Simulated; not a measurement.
Question: Spin polarisation of the 3d8 shell in Ni. Start: [Ar] 3d(up 4, down 4) 4s2; electrons of 3d are moved from spin down to spin up, other shells keep equal spins. Calculated with a radial shooting solver on a logarithmic mesh with Libxc functionals: non-relativistic Kohn-Sham, r2SCAN, spin-polarised, spherical densities, point nucleus; meta-GGA in the generalised Kohn-Sham scheme. Estimate the energy gained and the exchange splitting at a moment of 2 Bohr magnetons.

Answer: At moment 2 the spin-polarisation energy is -1.330 eV and the 3d exchange splitting 2.661 eV, that is 1.331 eV per Bohr magneton; E = -I m^2/4 would give I = 1.330 eV.

Of two timed runs behind this, the shorter needed 0.13 s of wall time and the longer 0.2 s, on one thread (processor not recorded).
